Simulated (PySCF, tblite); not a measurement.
Isomers of C6H11F2NSi. All values are computed: GFN2-xTB (tblite) harmonic vibrations without scaling, gas phase. The method is semi-empirical: single wavenumbers can be off by several per cent or more. Modes of hydrogen on silicon can be 10 to 20 % off. One conformer each.

Electronic energies: PBE0/pcSseg-1 single points on the GFN2-xTB geometries (PySCF, gas phase).

```tsv
SMILES	electronic energy, lowest = 0 (kJ/mol)
F[C@@H]1CCN[Si@@H]1[C@@H]1C[C@@H]1F	0.0
[H]/N=C1\[C@H]([SiH2]C)C[C@]1(F)CF	71.5
C=C/C(C)=N\[C@@H]([SiH3])C(F)F	96.8
```

Question: How do GFN2-xTB zero-point energies change the relative energies?

Answer: 
```tsv
SMILES	ZPE (kJ/mol)	of it from modes above 1550 cm⁻¹	electronic (kJ/mol)	with ZPE, lowest = 0 (kJ/mol)	lowest mode (cm⁻¹)	rings
F[C@@H]1CCN[Si@@H]1[C@@H]1C[C@@H]1F	426.4	196.0	0.0	0.0	26	2
[H]/N=C1\[C@H]([SiH2]C)C[C@]1(F)CF	411.2	201.2	71.5	56.3	21	1
C=C/C(C)=N\[C@@H]([SiH3])C(F)F	401.0	205.9	96.8	71.4	28	0
```

The zero-point energies span 25.4 kJ/mol, from `C=C/C(C)=N\[C@@H]([SiH3])C(F)F` to `F[C@@H]1CCN[Si@@H]1[C@@H]1C[C@@H]1F`. The order is unchanged.

Question: And how do the electronic energies of GFN2-xTB itself compare?

Answer: `F[C@@H]1CCN[Si@@H]1[C@@H]1C[C@@H]1F` 0.0; `[H]/N=C1\[C@H]([SiH2]C)C[C@]1(F)CF` 99.3; `C=C/C(C)=N\[C@@H]([SiH3])C(F)F` 90.0 kJ/mol, lowest = 0. Against the energies above, taken from the same isomer `F[C@@H]1CCN[Si@@H]1[C@@H]1C[C@@H]1F`, the largest difference is 27.8 kJ/mol.

Wall-clock times with 21 atoms in the input: PBE0/pcSseg-1 NMR shielding in PySCF (3 runs), 51 to 74 s each. They ran on one thread of Arm Neoverse V1 or Arm Neoverse V2. The times give a sense of scale. The hosts were shared with other jobs.
